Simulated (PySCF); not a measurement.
PySCF input for Si(F)(Cl)(Me)(OH) (CH4ClFOSi), SMILES F[Si](O)(C)Cl, M06-2X/def2-TZVP. Coordinates come from a PBE0-D3(BJ)/def2-SVP optimisation. One conformer was computed; it need not be the lowest.

```python
import numpy as np
from pyscf import gto, scf, dft, lo
from pyscf.data import radii
from pyscf.prop.polarizability import rks as pol

mol = gto.M(
    atom='''
    C     1.79683951   -0.18540073   -0.79774146
    Si    0.02401452   -0.02047997   -0.34273707
    O    -0.82600160   -1.28051964   -0.96066497
    F    -0.58139838    1.36905136   -0.91189423
    Cl   -0.23630674    0.07903047    1.69897579
    H     2.21940482   -1.10484702   -0.36730281
    H     2.37169588    0.67337591   -0.42201430
    H     1.90457146   -0.22976608   -1.89197934
    H    -1.75509986   -1.36046176   -0.72415627
    ''',
    basis='def2-TZVP',
    charge=0,
    spin=0,
    max_memory=1600,
    verbose=4,
)
mf = dft.RKS(mol, xc='m06-2x').density_fit(auxbasis='def2-universal-jkfit')
mf.grids.level = 4
mf.conv_tol = 1e-10
mf.max_cycle = 100
mf.kernel()
mf.analyze()

# [left out here: the lines that compute and print the populations, bond orders and multipoles]
```

Output:

```
PySCF version 2.14.0

[INPUT] verbose = 4
[INPUT] num. atoms = 9
[INPUT] num. electrons = 58
[INPUT] charge = 0
[INPUT] spin (= nelec alpha-beta = 2S) = 0
[INPUT] symmetry False subgroup None
[INPUT] Mole.unit = angstrom
[INPUT] Symbol           X                Y                Z      unit          X                Y                Z       unit  Magmom
[INPUT]  1 C      1.796839510000  -0.185400730000  -0.797741460000 AA    3.395534563698  -0.350356602994  -1.507512877611 Bohr   0.0
[INPUT]  2 Si     0.024014520000  -0.020479970000  -0.342737070000 AA    0.045380865813  -0.038701534339  -0.647679195036 Bohr   0.0
[INPUT]  3 O     -0.826001600000  -1.280519640000  -0.960664970000 AA   -1.560916802453  -2.419831416727  -1.815393690764 Bohr   0.0
[INPUT]  4 F     -0.581398380000   1.369051360000  -0.911894230000 AA   -1.098683707466   2.587132120863  -1.723230349271 Bohr   0.0
[INPUT]  5 Cl    -0.236306740000   0.079030470000   1.698975790000 AA   -0.446555019989   0.149345943796   3.210598935367 Bohr   0.0
[INPUT]  6 H      2.219404820000  -1.104847020000  -0.367302810000 AA    4.194067269340  -2.087858277342  -0.694101715683 Bohr   0.0
[INPUT]  7 H      2.371695880000   0.673375910000  -0.422014300000 AA    4.481855663959   1.272496048780  -0.797491447650 Bohr   0.0
[INPUT]  8 H      1.904571460000  -0.229766080000  -1.891979340000 AA    3.599118444063  -0.434194963915  -3.575322785935 Bohr   0.0
[INPUT]  9 H     -1.755099860000  -1.360461760000  -0.724156270000 AA   -3.316658056662  -2.570900129344  -1.368457021687 Bohr   0.0

nuclear repulsion = 311.409588558281
number of shells = 75
number of NR pGTOs = 296
number of NR cGTOs = 191
basis = def2-TZVP
ecp = {}


[settings echo left out]
init E= -965.833135497421
  HOMO = -0.387323522585819  LUMO = -0.00921101770119581  gap/eV = 10.28897
cycle= 1 E= -965.372208643684  delta_E= 0.461  |g|= 0.764  |ddm|= 2.36
  HOMO = -0.329533383572492  LUMO = 0.0522689513013151  gap/eV = 10.38937
cycle= 2 E= -965.351128321045  delta_E= 0.0211  |g|= 0.896  |ddm|= 0.796
  HOMO = -0.383939814686966  LUMO = 0.0419009384757359  gap/eV = 11.58772
cycle= 3 E= -965.476352453661  delta_E= -0.125  |g|= 0.0584  |ddm|= 0.422
  HOMO = -0.394539678159211  LUMO = 0.0458481805701247  gap/eV = 11.98356
cycle= 4 E= -965.476947045478  delta_E= -0.000595  |g|= 0.0271  |ddm|= 0.0573
  HOMO = -0.392325411511239  LUMO = 0.045452017571931  gap/eV = 11.91253
cycle= 5 E= -965.477090606977  delta_E= -0.000144  |g|= 0.00525  |ddm|= 0.0195
  HOMO = -0.391947042885071  LUMO = 0.0455197144856463  gap/eV = 11.90408
cycle= 6 E= -965.477095176853  delta_E= -4.57e-06  |g|= 0.0026  |ddm|= 0.00492
  HOMO = -0.392115260516816  LUMO = 0.045451428689959  gap/eV = 11.90680
cycle= 7 E= -965.477096164798  delta_E= -9.88e-07  |g|= 0.000528  |ddm|= 0.00137
  HOMO = -0.392133105151224  LUMO = 0.0454530153960445  gap/eV = 11.90732
cycle= 8 E= -965.47709622088  delta_E= -5.61e-08  |g|= 0.000145  |ddm|= 0.000431
  HOMO = -0.392119081990557  LUMO = 0.0454575065392862  gap/eV = 11.90707
cycle= 9 E= -965.47709622573  delta_E= -4.85e-09  |g|= 2.68e-05  |ddm|= 0.000141
  HOMO = -0.392124049625804  LUMO = 0.045457405895852  gap/eV = 11.90720
cycle= 10 E= -965.477096225943  delta_E= -2.13e-10  |g|= 7.13e-06  |ddm|= 3.33e-05
  HOMO = -0.39212367206546  LUMO = 0.0454570884660262  gap/eV = 11.90718
cycle= 11 E= -965.477096225952  delta_E= -9.55e-12  |g|= 2.99e-06  |ddm|= 9.07e-06
  HOMO = -0.392123491233776  LUMO = 0.0454573101869593  gap/eV = 11.90718
Extra cycle  E= -965.477096225956  delta_E= -3.87e-12  |g|= 2.73e-06  |ddm|= 3.89e-06
converged SCF energy = -965.477096225956
**** SCF Summaries ****
Total Energy =                        -965.477096225956302
Nuclear Repulsion Energy =             311.409588558280575
One-electron Energy =                -1954.286174532945324
Two-electron Energy =                  677.399489748708334
Two-electron Coulomb Energy =          752.633824790687868
DFT Exchange-Correlation Energy =      -75.234335041979506
HOMO-LUMO gap [eV] =                    11.907180102400590
**** MO energy ****
MO #1   energy= -102.638517884466  occ= 2
MO #2   energy= -67.0950368864721  occ= 2
MO #3   energy= -25.2392698757237  occ= 2
MO #4   energy= -19.6491280592645  occ= 2
MO #5   energy= -10.5400689951244  occ= 2
MO #6   energy= -9.80310181125573  occ= 2
MO #7   energy= -7.52337597025815  occ= 2
MO #8   energy= -7.52075301311184  occ= 2
MO #9   energy= -7.52066855803981  occ= 2
MO #10  energy= -5.62377327107352  occ= 2
MO #11  energy= -3.93627020974599  occ= 2
MO #12  energy= -3.93559491280136  occ= 2
MO #13  energy= -3.93377463046986  occ= 2
MO #14  energy= -1.33229711279494  occ= 2
MO #15  energy= -1.14905985582983  occ= 2
MO #16  energy= -0.92742408275663  occ= 2
MO #17  energy= -0.811436381417764 occ= 2
MO #18  energy= -0.65705032676293  occ= 2
MO #19  energy= -0.604975462080756 occ= 2
MO #20  energy= -0.54990142639805  occ= 2
MO #21  energy= -0.547258834309027 occ= 2
MO #22  energy= -0.512993117066454 occ= 2
[...]
pop of  0 C 4py           0.00041
pop of  0 C 4pz           0.00045
pop of  0 C 3dxy          0.00055
pop of  0 C 3dyz          0.00116
pop of  0 C 3dz^2         0.00145
pop of  0 C 3dxz          0.00083
pop of  0 C 3dx2-y2       0.00218
pop of  0 C 4dxy          0.00069
pop of  0 C 4dyz          0.00006
pop of  0 C 4dz^2         0.00037
pop of  0 C 4dxz          0.00045
pop of  0 C 4dx2-y2       0.00011
pop of  0 C 4f-3          0.00012
pop of  0 C 4f-2          0.00002
pop of  0 C 4f-1          0.00002
pop of  0 C 4f+0          0.00107
pop of  0 C 4f+1          0.00015
pop of  0 C 4f+2          0.00009
pop of  0 C 4f+3          0.00093
pop of  1 Si 1s           1.99999
pop of  1 Si 2s           1.99967
pop of  1 Si 3s           0.81148
pop of  1 Si 4s           0.00851
pop of  1 Si 5s           0.00044
pop of  1 Si 2px          1.99994
pop of  1 Si 2py          1.99993
pop of  1 Si 2pz          1.99993
pop of  1 Si 3px          0.62477
pop of  1 Si 3py          0.44987
pop of  1 Si 3pz          0.54081
pop of  1 Si 4px          0.00924
pop of  1 Si 4py          0.01187
pop of  1 Si 4pz          0.01496
pop of  1 Si 5px          0.00185
pop of  1 Si 5py          0.00278
pop of  1 Si 5pz          0.00104
pop of  1 Si 6px          0.00013
pop of  1 Si 6py          0.00016
pop of  1 Si 6pz          0.00004
pop of  1 Si 3dxy         0.01063
pop of  1 Si 3dyz         0.01370
pop of  1 Si 3dz^2        0.01535
pop of  1 Si 3dxz         0.01153
pop of  1 Si 3dx2-y2      0.01548
pop of  1 Si 4dxy         0.00376
pop of  1 Si 4dyz         0.00319
pop of  1 Si 4dz^2        0.00456
pop of  1 Si 4dxz         0.00219
pop of  1 Si 4dx2-y2      0.00361
pop of  1 Si 4f-3         0.00200
pop of  1 Si 4f-2         0.00052
pop of  1 Si 4f-1         0.00226
pop of  1 Si 4f+0         0.00148
pop of  1 Si 4f+1         0.00130
pop of  1 Si 4f+2         0.00057
pop of  1 Si 4f+3         0.00112
pop of  2 O 1s            1.99998
pop of  2 O 2s            1.62700
pop of  2 O 3s            0.00266
pop of  2 O 4s            0.00107
pop of  2 O 5s            0.00010
pop of  2 O 2px           1.47342
pop of  2 O 2py           1.77770
pop of  2 O 2pz           1.84285
pop of  2 O 3px           0.00362
pop of  2 O 3py           0.00399
pop of  2 O 3pz           0.00473
pop of  2 O 4px           0.00085
pop of  2 O 4py           0.00158
pop of  2 O 4pz           0.00090
pop of  2 O 3dxy          0.00199
pop of  2 O 3dyz          0.00338
pop of  2 O 3dz^2         0.00237
pop of  2 O 3dxz          0.00196
pop of  2 O 3dx2-y2       0.00309
pop of  2 O 4dxy          0.00028
pop of  2 O 4dyz          0.00043
pop of  2 O 4dz^2         0.00025
pop of  2 O 4dxz          0.00015
pop of  2 O 4dx2-y2       0.00020
pop of  2 O 4f-3          0.00015
pop of  2 O 4f-2          0.00016
pop of  2 O 4f-1          0.00010
pop of  2 O 4f+0          0.00022
pop of  2 O 4f+1          0.00016
pop of  2 O 4f+2          0.00010
pop of  2 O 4f+3          0.00046
pop of  3 F 1s            1.99999
pop of  3 F 2s            1.84402
pop of  3 F 3s            0.00272
pop of  3 F 4s            0.00045
pop of  3 F 5s            0.00007
pop of  3 F 2px           1.91151
pop of  3 F 2py           1.82851
pop of  3 F 2pz           1.91104
pop of  3 F 3px           0.00269
pop of  3 F 3py           0.00082
pop of  3 F 3pz           0.00200
pop of  3 F 4px           0.00056
pop of  3 F 4py           0.00149
pop of  3 F 4pz           0.00058
pop of  3 F 3dxy          0.00236
pop of  3 F 3dyz          0.00230
pop of  3 F 3dz^2         0.00110
pop of  3 F 3dxz          0.00067
pop of  3 F 3dx2-y2       0.00225
pop of  3 F 4dxy          0.00039
pop of  3 F 4dyz          0.00037
pop of  3 F 4dz^2         0.00018
pop of  3 F 4dxz          0.00011
pop of  3 F 4dx2-y2       0.00036
pop of  3 F 4f-3          0.00005
pop of  3 F 4f-2          0.00005
pop of  3 F 4f-1          0.00005
pop of  3 F 4f+0          0.00004
pop of  3 F 4f+1          0.00001
pop of  3 F 4f+2          0.00005
pop of  3 F 4f+3          0.00008
pop of  4 Cl 1s           1.99999
pop of  4 Cl 2s           1.99975
pop of  4 Cl 3s           1.85452
pop of  4 Cl 4s           0.00159
pop of  4 Cl 5s           0.00024
pop of  4 Cl 2px          1.99998
pop of  4 Cl 2py          1.99998
pop of  4 Cl 2pz          1.99997
pop of  4 Cl 3px          1.92220
pop of  4 Cl 3py          1.92559
pop of  4 Cl 3pz          1.58578
pop of  4 Cl 4px          0.00159
pop of  4 Cl 4py          0.00067
pop of  4 Cl 4pz          0.00201
pop of  4 Cl 5px          0.00008
pop of  4 Cl 5py          0.00009
pop of  4 Cl 5pz          0.00067
pop of  4 Cl 6px          0.00009
pop of  4 Cl 6py          0.00005
pop of  4 Cl 6pz          0.00022
pop of  4 Cl 3dxy         0.00019
pop of  4 Cl 3dyz         0.00381
pop of  4 Cl 3dz^2        0.01344
pop of  4 Cl 3dxz         0.00410
pop of  4 Cl 3dx2-y2      0.00021
pop of  4 Cl 4dxy         0.00004
pop of  4 Cl 4dyz         0.00037
pop of  4 Cl 4dz^2        0.00050
pop of  4 Cl 4dxz         0.00044
pop of  4 Cl 4dx2-y2      0.00006
pop of  4 Cl 4f-3         0.00000
pop of  4 Cl 4f-2         0.00004
pop of  4 Cl 4f-1         0.00039
pop of  4 Cl 4f+0         0.00110
pop of  4 Cl 4f+1         0.00043
pop of  4 Cl 4f+2         0.00005
pop of  4 Cl 4f+3         0.00000
pop of  5 H 1s            0.84702
pop of  5 H 2s            0.00378
pop of  5 H 3s            0.00242
pop of  5 H 2px           0.00019
pop of  5 H 2py           0.00043
pop of  5 H 2pz           0.00009
pop of  6 H 1s            0.84874
pop of  6 H 2s            0.00389
pop of  6 H 3s            0.00240
pop of  6 H 2px           0.00029
pop of  6 H 2py           0.00035
pop of  6 H 2pz           0.00006
pop of  7 H 1s            0.84783
pop of  7 H 2s            0.00384
pop of  7 H 3s            0.00240
pop of  7 H 2px           0.00008
pop of  7 H 2py           0.00001
pop of  7 H 2pz           0.00062
pop of  8 H 1s            0.61966
pop of  8 H 2s            0.00743
pop of  8 H 3s            0.00582
pop of  8 H 2px           0.00078
pop of  8 H 2py           0.00141
pop of  8 H 2pz           0.00141
 [note: PySCF takes these on meta-Lowdin orbitals]
 ** Mulliken atomic charges  **
charge of    0C =     -0.63542
charge of    1Si =      1.42935
charge of    2O =     -0.75589
charge of    3F =     -0.51688
charge of    4Cl =     -0.32024
charge of    5H =      0.14608
charge of    6H =      0.14426
charge of    7H =      0.14523
charge of    8H =      0.36349
Dipole moment(X, Y, Z, Debye):  0.41949, -0.97438, -0.41694
Mulliken charges [-0.5673  0.8254 -0.5424 -0.3276 -0.2376  0.1689  0.1679  0.1683  0.3445] spin [0. 0. 0. 0. 0. 0. 0. 0. 0.]
lowdin charges [-0.4327 -0.3191 -0.0948 -0.0026  0.2308  0.1436  0.1426  0.1439  0.1883] spin [0. 0. 0. 0. 0. 0. 0. 0. 0.]
meta_lowdin charges [-0.6354  1.4294 -0.7559 -0.5169 -0.3202  0.1461  0.1443  0.1452  0.3635] spin [0. 0. 0. 0. 0. 0. 0. 0. 0.]
IAO charges [-0.7776  1.5756 -0.8063 -0.5505 -0.3438  0.1747  0.1727  0.1737  0.3815] spin [0. 0. 0. 0. 0. 0. 0. 0. 0.]
bond order C1-Si2: Mayer 1.050, Wiberg (Lowdin) 1.224
bond order Si2-O3: Mayer 1.219, Wiberg (Lowdin) 1.695
bond order Si2-F4: Mayer 1.071, Wiberg (Lowdin) 1.668
bond order Si2-Cl5: Mayer 1.169, Wiberg (Lowdin) 1.784
bond order C1-H6: Mayer 0.931, Wiberg (Lowdin) 0.889
bond order Si2-H6: Mayer 0.025, Wiberg (Lowdin) 0.102
bond order C1-H7: Mayer 0.936, Wiberg (Lowdin) 0.890
bond order Si2-H7: Mayer 0.019, Wiberg (Lowdin) 0.101
bond order C1-H8: Mayer 0.932, Wiberg (Lowdin) 0.887
bond order Si2-H8: Mayer 0.022, Wiberg (Lowdin) 0.102
bond order Si2-H9: Mayer 0.032, Wiberg (Lowdin) 0.109
bond order O3-H9: Mayer 0.862, Wiberg (Lowdin) 1.010
dipole / D [ 0.4195 -0.9744 -0.4169] traceless quadrupole (Buckingham) / D A [[ 8.5362  3.967  -1.2784]
 [ 3.967  -4.464   0.202 ]
 [-1.2784  0.202  -4.0722]]
ESP charges [-0.7251  0.8149 -0.6356 -0.2974 -0.2158  0.203   0.1976  0.2364  0.422 ]
Isotropic polarizability 48.2567848695
Polarizability anisotropy 9.31476110071
 [note: both in bohr^3. PySCF takes this anisotropy from the diagonal elements alone, so it depends on the axes; the rotation-invariant anisotropy also includes the off-diagonal elements (xy 0.758, xz -3.459, yz 1.747) and is larger]
```

The calculation finished and met its thresholds.
